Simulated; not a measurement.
Series Nb(NEt)X3: binding per atom (eV) at several levels, gas phase, relaxed structures. Core potentials for Nb in the def2 sets, no spin–orbit coupling. Binding counts from free atoms in the multiplicity of their measured ground term, without zero-point energy. Singlets are spin-restricted. The structures are stationary points that may keep the symmetry of their start.

```csv
species,state,geometry,PBE-D4/def2-SVP,PBE-D4/def2-TZVP,r2SCAN-D4/def2-TZVP,PBE0-D4/def2-SVP,PBE0-D4/def2-TZVP,ωB97M-V/def2-TZVP
Nb(NEt)Cl3 (C2H5Cl3NNb),singlet,B3LYP-D4/def2-SVP,4.30,4.24,4.12,4.15,4.10,4.09
Nb(NEt)(OMe)3 (C5H14NNbO3),singlet,r2SCAN-D4/def2-SVP,4.39,4.33,4.22,4.26,4.21,4.21
```

Estimate the rows for Nb(NEt)F3 (C2H5F3NNb) (singlet, PBE-D4/def2-SVP geometry).


```csv
species,state,geometry,PBE-D4/def2-SVP,PBE-D4/def2-TZVP,r2SCAN-D4/def2-TZVP,PBE0-D4/def2-SVP,PBE0-D4/def2-TZVP,ωB97M-V/def2-TZVP
Nb(NEt)F3 (C2H5F3NNb),singlet,PBE-D4/def2-SVP,4.71,4.63,4.47,4.50,4.43,4.44
```

Time and hardware: 47 timed runs behind this (inputs of 12 to 24 atoms) needed 1.4 to 93 s of wall time each (median 7 s), on 2 to 4 threads of AMD EPYC 7R13 or Arm Neoverse V2, plus one NVIDIA H100 GPU for 19 of the runs. The hosts and some GPUs were shared, so the times are rough. The program was a development build.
